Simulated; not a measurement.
Reactions of H4OSSi2, SMILES `[SiH3]O[Si]S`.

Program: an electronic-structure code. Geometries: PBE0-D4/def2-TZVP. ΔE: electronic, gas phase. CBS: MP2 limit from def2 TZ/QZ plus the TZ coupled-cluster correction, frozen cores. Small cases extrapolate CCSD(T) itself. Double bonds are as drawn, so ΔE can hold a change between cis and trans. DFT in def2-TZVPP. B3LYP here is the variant with VWN-RPA as its local correlation; programs differ in this. Scalar relativity is left out up to krypton. One conformer a species, not always the lowest.

```tsv
reaction	B3LYP-D4 (kJ/mol)
`[SiH3]O[Si]S` + `[OH][Zn][O][SiH3]` → `[SiH3][O][Zn][O][SiH3]` + `O[Si]S`	-3
`[SiH3]O[Si]S` + `O[SiH3]` → `[SiH3]O[Si]O[SiH3]` + H₂S	-63
`[SiH3]O[Si]S` + `B/C=C/O` → `B/C=C/O[SiH3]` + `O[Si]S`	29
`[SiH3]O[Si]S` + `[SiH3]N[SiH3]` → `[SiH3]N([SiH3])[Si]S` + `O[SiH3]`	49
`[SiH3]O[Si]S` + H₂S → `S[Si]S` + `O[SiH3]`	41
`[SiH3]O[Si]S` → `O[Si]S` + `[SiH2]`	334
`[SiH3]O[Si]S` + `N[SiH]1C[SiH2]1` → `N[Si@@H]1C[Si@H]1[SiH3]` + `O[Si]S`	87
`[SiH3]O[Si]S` + HCl → `S[Si]Cl` + `O[SiH3]`	9
`[SiH3]O[Si]S` + H₂O → `O[Si]O[SiH3]` + H₂S	-52
`[SiH3]O[Si]S` → `O[SiH]1[SiH2]S1`	25
```

**Question.** Give the CCSD(T)/CBS values in the same order. (An estimate is asked.)

**Answer.** The calculation gave: -6, -63, 28, 45, 37, 340, 85, 7, -50, 7 kJ/mol.

Largest T1 diagnostic: 0.016, for `[OH][Zn][O][SiH3]`.

Extrapolated directly: `[SiH3]O[Si]S` → `O[Si]S` + `[SiH2]`; `[SiH3]O[Si]S` + H₂O → `O[Si]O[SiH3]` + H₂S.

Wall-clock times of runs on species here: PBE0-D4/def2-TZVP vibrational analysis (18 runs), 0.8 s to 7.4 min each. They ran on 2 to 4 threads of various AMD EPYC, Arm Neoverse and Intel Xeon processors (where recorded), plus one NVIDIA H100 GPU for one of the runs. Some shared hosts and GPUs; development build.
